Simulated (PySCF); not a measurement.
PySCF job for C₂H₃AlClF, SMILES C=[CH][Al]([F])[Cl], HF/def2-TZVP. The structure is a stationary point at PBE-D3(BJ)/def2-SVP. The structure was generated by enumeration; whether it is a known compound was not checked. One conformer was computed; it need not be the lowest.

```python
import numpy as np
from pyscf import gto, scf, dft, lo
from pyscf.data import radii
from pyscf.prop.polarizability import rks as pol

mol = gto.M(
    atom='''
    Al    0.51884652   -0.15889387   -0.00000000
    F     1.95921556   -1.01149294    0.00000000
    Cl   -1.26700520   -1.27833208    0.00000000
    C     0.45214394    1.77125709   -0.00000000
    C    -0.73626677    2.41666442   -0.00000000
    H     1.37395289    2.38262816    0.00000001
    H    -0.81119728    3.51975424    0.00000001
    H    -1.69687507    1.87079061   -0.00000000
    ''',
    basis='def2-TZVP',
    charge=0,
    spin=0,
    symmetry=True,
    max_memory=1600,
    verbose=4,
)
mf = scf.RHF(mol).density_fit(auxbasis='def2-universal-jkfit')
mf.conv_tol = 1e-10
mf.max_cycle = 100
mf.kernel()
mf.analyze()

# [left out here: the lines that compute and print the populations, bond orders and multipoles]
```

It prints:

```
PySCF version 2.14.0

[INPUT] verbose = 4
[INPUT] num. atoms = 8
[INPUT] num. electrons = 54
[INPUT] charge = 0
[INPUT] spin (= nelec alpha-beta = 2S) = 0
[INPUT] symmetry True subgroup None
[INPUT] Mole.unit = angstrom
[INPUT] Symbol           X                Y                Z      unit          X                Y                Z       unit  Magmom
[INPUT]  1 Al     0.518846520000  -0.158893870000   0.000000000000 AA    0.980477823484  -0.300265897172   0.000000000000 Bohr   0.0
[INPUT]  2 F      1.959215560000  -1.011492940000   0.000000000000 AA    3.702380827386  -1.911444633531   0.000000000000 Bohr   0.0
[INPUT]  3 Cl    -1.267005200000  -1.278332080000   0.000000000000 AA   -2.394292826400  -2.415697527446   0.000000000000 Bohr   0.0
[INPUT]  4 C      0.452143940000   1.771257090000   0.000000000000 AA    0.854428215482   3.347190796294   0.000000000000 Bohr   0.0
[INPUT]  5 C     -0.736266770000   2.416664420000   0.000000000000 AA   -1.391342549918   4.566833888781   0.000000000000 Bohr   0.0
[INPUT]  6 H      1.373952890000   2.382628160000   0.000000010000 AA    2.596394670155   4.502514679076   0.000000018897 Bohr   0.0
[INPUT]  7 H     -0.811197280000   3.519754240000   0.000000010000 AA   -1.532940692192   6.651371539377   0.000000018897 Bohr   0.0
[INPUT]  8 H     -1.696875070000   1.870790610000   0.000000000000 AA   -3.206629149902   3.535281889308   0.000000000000 Bohr   0.0

nuclear repulsion = 243.152946277685
point group symmetry = Cs
symmetry origin: [-1.39979706e-09 -2.09969571e-09  6.99898565e-10]
symmetry axis x: [1.00000000e+00 1.22940540e-09 7.47939444e-11]
symmetry axis y: [ 1.22940540e-09 -1.00000000e+00 -5.23503619e-10]
symmetry axis z: [-7.47939437e-11 -5.23503611e-10  1.00000000e+00]
num. orbitals of irrep A' = 128
num. orbitals of irrep A" = 57
number of shells = 71
number of NR pGTOs = 288
number of NR cGTOs = 185
basis = def2-TZVP
ecp = {}


[settings echo left out]
init E= -878.724065356302
HOMO (A") = -0.293896692739951  LUMO (A") = -0.00154520010522319  gap/eV = 7.95529
cycle= 1 E= -878.478191763965  delta_E= 0.246  |g|= 0.601  |ddm|= 2.18
HOMO (A") = -0.443212459082456  LUMO (A") = 0.0290553809611147  gap/eV = 12.85106
cycle= 2 E= -878.548999002623  delta_E= -0.0708  |g|= 0.392  |ddm|= 0.594
HOMO (A") = -0.408067561111482  LUMO (A") = 0.0535975834709532  gap/eV = 12.56255
cycle= 3 E= -878.571846319261  delta_E= -0.0228  |g|= 0.0545  |ddm|= 0.189
HOMO (A") = -0.395023994761058  LUMO (A") = 0.0615933224004621  gap/eV = 12.42519
cycle= 4 E= -878.573257614911  delta_E= -0.00141  |g|= 0.0161  |ddm|= 0.0882
HOMO (A") = -0.397184645198204  LUMO (A") = 0.0598144229411499  gap/eV = 12.43558
cycle= 5 E= -878.573358264872  delta_E= -0.000101  |g|= 0.00448  |ddm|= 0.0188
HOMO (A") = -0.396487418920445  LUMO (A") = 0.0598206948205089  gap/eV = 12.41678
cycle= 6 E= -878.573371417749  delta_E= -1.32e-05  |g|= 0.00135  |ddm|= 0.00699
HOMO (A") = -0.396370330510722  LUMO (A") = 0.0597777139628999  gap/eV = 12.41242
cycle= 7 E= -878.573373095019  delta_E= -1.68e-06  |g|= 0.000433  |ddm|= 0.00265
HOMO (A") = -0.396275721985518  LUMO (A") = 0.0597781991793358  gap/eV = 12.40986
cycle= 8 E= -878.573373207478  delta_E= -1.12e-07  |g|= 0.000156  |ddm|= 0.000665
HOMO (A") = -0.396253757574767  LUMO (A") = 0.059781634921503  gap/eV = 12.40936
cycle= 9 E= -878.573373221  delta_E= -1.35e-08  |g|= 4e-05  |ddm|= 0.000241
HOMO (A") = -0.396258406803312  LUMO (A") = 0.0597782306665913  gap/eV = 12.40939
cycle= 10 E= -878.573373221881  delta_E= -8.81e-10  |g|= 1.32e-05  |ddm|= 6.82e-05
HOMO (A") = -0.396254891781044  LUMO (A") = 0.059778692166681  gap/eV = 12.40931
cycle= 11 E= -878.573373221982  delta_E= -1.01e-10  |g|= 5.94e-06  |ddm|= 2e-05
HOMO (A") = -0.396255780978565  LUMO (A") = 0.0597782456372737  gap/eV = 12.40932
cycle= 12 E= -878.573373222004  delta_E= -2.25e-11  |g|= 2.34e-06  |ddm|= 9.15e-06
HOMO (A") = -0.396255772180561  LUMO (A") = 0.0597781580669476  gap/eV = 12.40932
Extra cycle  E= -878.573373222009  delta_E= -5e-12  |g|= 1.18e-06  |ddm|= 3.16e-06
converged SCF energy = -878.573373222009
**** SCF Summaries ****
Total Energy =                        -878.573373222009423
Nuclear Repulsion Energy =             243.152946277685487
One-electron Energy =                -1700.784287929611310
Two-electron Energy =                  579.057968429916514
Two-electron Coulomb Energy =          646.413567671982150
DFT Exchange-Correlation Energy =      -67.355599242065637
HOMO-LUMO gap [eV] =                    12.409315314182720
Wave-function symmetry = A'
occupancy for each irrep:     A'   A"
                              22    5
**** MO energy ****
MO #1 (A' #1), energy= -104.822695902403 occ= 2
MO #2 (A' #2), energy= -58.5222001585313 occ= 2
MO #3 (A' #3), energy= -26.2579116870636 occ= 2
MO #4 (A' #4), energy= -11.268268213991 occ= 2
MO #5 (A' #5), energy= -11.2369743408691 occ= 2
MO #6 (A' #6), energy= -10.5521822401875 occ= 2
MO #7 (A' #7), energy= -8.01872717146694 occ= 2
[...]
pop of  0 Al 3s           0.63781
pop of  0 Al 4s           0.00722
pop of  0 Al 5s           0.00013
pop of  0 Al 2px          1.99998
pop of  0 Al 2py          1.99998
pop of  0 Al 2pz          1.99998
pop of  0 Al 3px          0.34334
pop of  0 Al 3py          0.50062
pop of  0 Al 3pz          0.22223
pop of  0 Al 4px          0.01057
pop of  0 Al 4py          0.01031
pop of  0 Al 4pz          0.00091
pop of  0 Al 5px          0.00092
pop of  0 Al 5py          0.00092
pop of  0 Al 5pz          0.00026
pop of  0 Al 6px          0.00052
pop of  0 Al 6py          0.00050
pop of  0 Al 6pz          0.00001
pop of  0 Al 3dxy         0.00638
pop of  0 Al 3dyz         0.00818
pop of  0 Al 3dz^2        0.00281
pop of  0 Al 3dxz         0.01021
pop of  0 Al 3dx2-y2      0.01186
pop of  0 Al 4dxy         0.00441
pop of  0 Al 4dyz         0.00027
pop of  0 Al 4dz^2        0.00063
pop of  0 Al 4dxz         0.00055
pop of  0 Al 4dx2-y2      0.00231
pop of  0 Al 4f-3         0.00113
pop of  0 Al 4f-2         0.00101
pop of  0 Al 4f-1         0.00049
pop of  0 Al 4f+0         0.00110
pop of  0 Al 4f+1         0.00034
pop of  0 Al 4f+2         0.00017
pop of  0 Al 4f+3         0.00236
pop of  1 F 1s            1.99999
pop of  1 F 2s            1.83811
pop of  1 F 3s            0.00097
pop of  1 F 4s            0.00030
pop of  1 F 5s            0.00003
pop of  1 F 2px           1.88825
pop of  1 F 2py           1.92541
pop of  1 F 2pz           1.92752
pop of  1 F 3px           0.00098
pop of  1 F 3py           0.00205
pop of  1 F 3pz           0.00178
pop of  1 F 4px           0.00205
pop of  1 F 4py           0.00135
pop of  1 F 4pz           0.00094
pop of  1 F 3dxy          0.00259
pop of  1 F 3dyz          0.00045
pop of  1 F 3dz^2         0.00090
pop of  1 F 3dxz          0.00123
pop of  1 F 3dx2-y2       0.00183
pop of  1 F 4dxy          0.00046
pop of  1 F 4dyz          0.00007
pop of  1 F 4dz^2         0.00015
pop of  1 F 4dxz          0.00019
pop of  1 F 4dx2-y2       0.00030
pop of  1 F 4f-3          0.00006
pop of  1 F 4f-2          0.00002
pop of  1 F 4f-1          0.00001
pop of  1 F 4f+0          0.00001
pop of  1 F 4f+1          0.00002
pop of  1 F 4f+2          0.00001
pop of  1 F 4f+3          0.00004
pop of  2 Cl 1s           2.00000
pop of  2 Cl 2s           1.99995
pop of  2 Cl 3s           1.81967
pop of  2 Cl 4s           0.00059
pop of  2 Cl 5s           0.00011
pop of  2 Cl 2px          1.99999
pop of  2 Cl 2py          1.99999
pop of  2 Cl 2pz          1.99999
pop of  2 Cl 3px          1.75705
pop of  2 Cl 3py          1.86673
pop of  2 Cl 3pz          1.90385
pop of  2 Cl 4px          0.00048
pop of  2 Cl 4py          0.00124
pop of  2 Cl 4pz          0.00054
pop of  2 Cl 5px          0.00075
pop of  2 Cl 5py          0.00041
pop of  2 Cl 5pz          0.00025
pop of  2 Cl 6px          0.00020
pop of  2 Cl 6py          0.00012
pop of  2 Cl 6pz          0.00003
pop of  2 Cl 3dxy         0.00810
pop of  2 Cl 3dyz         0.00126
pop of  2 Cl 3dz^2        0.00271
pop of  2 Cl 3dxz         0.00279
pop of  2 Cl 3dx2-y2      0.00428
pop of  2 Cl 4dxy         0.00054
pop of  2 Cl 4dyz         0.00012
pop of  2 Cl 4dz^2        0.00014
pop of  2 Cl 4dxz         0.00025
pop of  2 Cl 4dx2-y2      0.00035
pop of  2 Cl 4f-3         0.00055
pop of  2 Cl 4f-2         0.00015
pop of  2 Cl 4f-1         0.00008
pop of  2 Cl 4f+0         0.00009
pop of  2 Cl 4f+1         0.00018
pop of  2 Cl 4f+2         0.00004
pop of  2 Cl 4f+3         0.00022
pop of  3 C 1s            1.99999
pop of  3 C 2s            1.07939
pop of  3 C 3s            0.00240
pop of  3 C 4s            0.00262
pop of  3 C 5s            0.00030
pop of  3 C 2px           1.07667
pop of  3 C 2py           1.24417
pop of  3 C 2pz           0.99905
pop of  3 C 3px           0.00258
pop of  3 C 3py           0.00268
pop of  3 C 3pz           0.00728
pop of  3 C 4px           0.00064
pop of  3 C 4py           0.00218
pop of  3 C 4pz           0.00008
pop of  3 C 3dxy          0.00175
pop of  3 C 3dyz          0.00008
pop of  3 C 3dz^2         0.00264
pop of  3 C 3dxz          0.00173
pop of  3 C 3dx2-y2       0.00291
pop of  3 C 4dxy          0.00063
pop of  3 C 4dyz          0.00017
pop of  3 C 4dz^2         0.00010
pop of  3 C 4dxz          0.00003
pop of  3 C 4dx2-y2       0.00047
pop of  3 C 4f-3          0.00119
pop of  3 C 4f-2          0.00000
pop of  3 C 4f-1          0.00035
pop of  3 C 4f+0          0.00021
pop of  3 C 4f+1          0.00032
pop of  3 C 4f+2          0.00001
pop of  3 C 4f+3          0.00015
pop of  4 C 1s            1.99999
pop of  4 C 2s            1.02948
pop of  4 C 3s            0.00321
pop of  4 C 4s            0.00079
pop of  4 C 5s            0.00011
pop of  4 C 2px           1.08704
pop of  4 C 2py           1.09707
pop of  4 C 2pz           0.89604
pop of  4 C 3px           0.00517
pop of  4 C 3py           0.00296
pop of  4 C 3pz           0.00599
pop of  4 C 4px           0.00067
pop of  4 C 4py           0.00070
pop of  4 C 4pz           0.00035
pop of  4 C 3dxy          0.00324
pop of  4 C 3dyz          0.00070
pop of  4 C 3dz^2         0.00274
pop of  4 C 3dxz          0.00140
pop of  4 C 3dx2-y2       0.00226
pop of  4 C 4dxy          0.00016
pop of  4 C 4dyz          0.00000
pop of  4 C 4dz^2         0.00003
pop of  4 C 4dxz          0.00002
pop of  4 C 4dx2-y2       0.00052
pop of  4 C 4f-3          0.00114
pop of  4 C 4f-2          0.00000
pop of  4 C 4f-1          0.00031
pop of  4 C 4f+0          0.00012
pop of  4 C 4f+1          0.00035
pop of  4 C 4f+2          0.00000
pop of  4 C 4f+3          0.00015
pop of  5 H 1s            0.87804
pop of  5 H 2s            0.00478
pop of  5 H 3s            0.00184
pop of  5 H 2px           0.00087
pop of  5 H 2py           0.00040
pop of  5 H 2pz           0.00009
pop of  6 H 1s            0.87860
pop of  6 H 2s            0.00605
pop of  6 H 3s            0.00207
pop of  6 H 2px           0.00010
pop of  6 H 2py           0.00140
pop of  6 H 2pz           0.00008
pop of  7 H 1s            0.87932
pop of  7 H 2s            0.00558
pop of  7 H 3s            0.00207
pop of  7 H 2px           0.00122
pop of  7 H 2py           0.00039
pop of  7 H 2pz           0.00011
 [note: PySCF takes these on meta-Lowdin orbitals]
 ** Mulliken atomic charges  **
charge of    0Al =      1.21034
charge of    1F =     -0.59807
charge of    2Cl =     -0.37378
charge of    3C =     -0.43277
charge of    4C =     -0.14272
charge of    5H =      0.11397
charge of    6H =      0.11171
charge of    7H =      0.11132
Dipole moment(X, Y, Z, Debye): -0.50928,  2.54795,  0.00000
Mulliken charges [ 0.9684 -0.447  -0.3308 -0.4112 -0.2103  0.1427  0.1368  0.1515] spin [0. 0. 0. 0. 0. 0. 0. 0.]
lowdin charges [-0.0816 -0.0966  0.2642 -0.3189 -0.1578  0.144   0.1189  0.1277] spin [0. 0. 0. 0. 0. 0. 0. 0.]
meta_lowdin charges [ 1.2103 -0.5981 -0.3738 -0.4328 -0.1427  0.114   0.1117  0.1113] spin [0. 0. 0. 0. 0. 0. 0. 0.]
IAO charges [ 1.3568 -0.6295 -0.4035 -0.5478 -0.1985  0.143   0.1405  0.139 ] spin [0. 0. 0. 0. 0. 0. 0. 0.]
bond order Al1-F2: Mayer 0.948, Wiberg (Lowdin) 1.584
bond order Al1-Cl3: Mayer 1.094, Wiberg (Lowdin) 1.934
bond order Al1-C4: Mayer 1.014, Wiberg (Lowdin) 1.078
bond order Al1-C5: Mayer 0.099, Wiberg (Lowdin) 0.333
bond order C4-C5: Mayer 1.910, Wiberg (Lowdin) 2.177
bond order C4-H6: Mayer 0.944, Wiberg (Lowdin) 0.840
bond order C5-H6: Mayer -0.002, Wiberg (Lowdin) 0.110
bond order C4-H7: Mayer -0.003, Wiberg (Lowdin) 0.106
bond order C5-H7: Mayer 0.966, Wiberg (Lowdin) 0.901
bond order C4-H8: Mayer -0.006, Wiberg (Lowdin) 0.103
bond order C5-H8: Mayer 0.957, Wiberg (Lowdin) 0.888
dipole / D [-0.5093  2.548   0.    ] traceless quadrupole (Buckingham) / D A [[-5.3748  0.988   0.    ]
 [ 0.988   1.4375  0.    ]
 [ 0.      0.      3.9372]]
ESP charges [ 1.0897 -0.4814 -0.3405 -0.4722 -0.356   0.1849  0.2138  0.1617]
Isotropic polarizability 53.4339799355
Polarizability anisotropy 22.0847685094
 [note: both in bohr^3; PySCF takes this anisotropy from the diagonal elements only, so it leaves out the xy element (-3.80) and is below the rotation-invariant value]
```

Self-consistency was reached.
